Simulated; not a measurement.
Reactions of CH6FGeIn (`[CH3][GeH]([F])[InH2]`).

Computed with an electronic-structure code on PBE0-D4/def2-TZVP structures; ΔE is electronic, products minus reactants. CCSD(T)/CBS is the MP2 limit (def2-TZVPP, def2-QZVPP) plus CCSD(T) − MP2 in def2-TZVPP, frozen cores. This one scheme is used for every species, atoms too. For atomizations the MP2-based limit and the directly extrapolated one differ by several kJ/mol either way, and by 10 to 25 for some Ge, Se and Sn compounds, so smaller differences from it don't rank the levels. Functionals use def2-TZVPP. No spin–orbit coupling; open shells (•) take unrestricted orbitals. Spin–orbit coupling would lower the free atoms: a little for C, F; clearly for Ge; strongly for In. Elements past krypton have def2 core potentials. Bonds to Cd, Ge, In are less sure, by a few kJ/mol each and by 10 to 20 or more in all where they break to atoms, as the def2 sets lack core-valence functions. Scalar relativity is left out up to krypton. One conformer a species, not always the lowest. Close contacts that the SMILES don't draw, and that count in the energies: In···O 2.43 Å in `OB(O)[O][InH2]`; In···N 2.43 Å in `NC[NH][InH2]`.

| reaction | CCSD(T)/CBS(def2) (kcal/mol) |
| --- | --- |
| `[CH3][GeH]([F])[InH2]` + `C#C[SiH2]N` → `C#[C][GeH]([CH3])[F]` + `N[SiH2][InH2]` | 10.3 |
| `[CH3][GeH]([F])[InH2]` + `OB(O)O` → `OB(O)[O][InH2]` + `[CH3][GeH2][F]` | -7.6 |
| `[CH3][GeH]([F])[InH2]` + ethanol → `C[CH](O)[InH2]` + `[CH3][GeH2][F]` | 19.5 |
| `[CH3][GeH]([F])[InH2]` → `[CH3][GeH][F]`• + `[InH2]`• | 66.1 |
| `[CH3][GeH]([F])[InH2]` + `[OH][Cd][OH]` → `C[O][Cd][OH]` + `[F][GeH2][InH2]` | ? |
| `[CH3][GeH]([F])[InH2]` + `BN` → `B[NH][GeH]([CH3])[F]` + `[InH3]` | 6.0 |
| `[CH3][GeH]([F])[InH2]` → `[F][GeH]` + `[CH3][InH2]` | ? |
| `[CH3][GeH]([F])[InH2]` + `NCN` → `NC[NH][InH2]` + `[CH3][GeH2][F]` | -2.2 |
| `[CH3][GeH]([F])[InH2]` + `COCO` → `COCOC` + `[F][GeH2][InH2]` | ? |
| `[CH3][GeH]([F])[InH2]` → C• + F• + Ge• + 6 H• + In• | 715.5 |

Question: Fill in the missing values. (An estimate is asked.)

Answer: the program gave: `[CH3][GeH]([F])[InH2]` + `[OH][Cd][OH]` → `C[O][Cd][OH]` + `[F][GeH2][InH2]`: +25.6 kcal/mol; `[CH3][GeH]([F])[InH2]` → `[F][GeH]` + `[CH3][InH2]`: +42.1 kcal/mol; `[CH3][GeH]([F])[InH2]` + `COCO` → `COCOC` + `[F][GeH2][InH2]`: +19.5 kcal/mol.

Largest T1 diagnostic: 0.018, for `[InH2]`•.

Wall times of runs on species here (3 to 13 atoms): PBE0-D4/def2-TZVPP single point (23 runs), 0.5 to 6 s each on 2 to 4 threads; PBE0-D4/def2-TZVP relaxation (23 runs), 3.3 to 90 s each on 2 to 4 threads; CCSD(T)/def2-QZVPP single point (6 runs), 11 to 33 s each on 2 threads, plus one NVIDIA H100 GPU for 2 of the runs; PBE0-D4/def2-TZVP vibrational analysis (21 runs), 9 s to 4.8 min each on 2 to 4 threads. They ran on various AMD EPYC, Arm Neoverse and Intel Xeon processors (where recorded). Some hosts and some GPUs were shared with other jobs. The program was a development build.
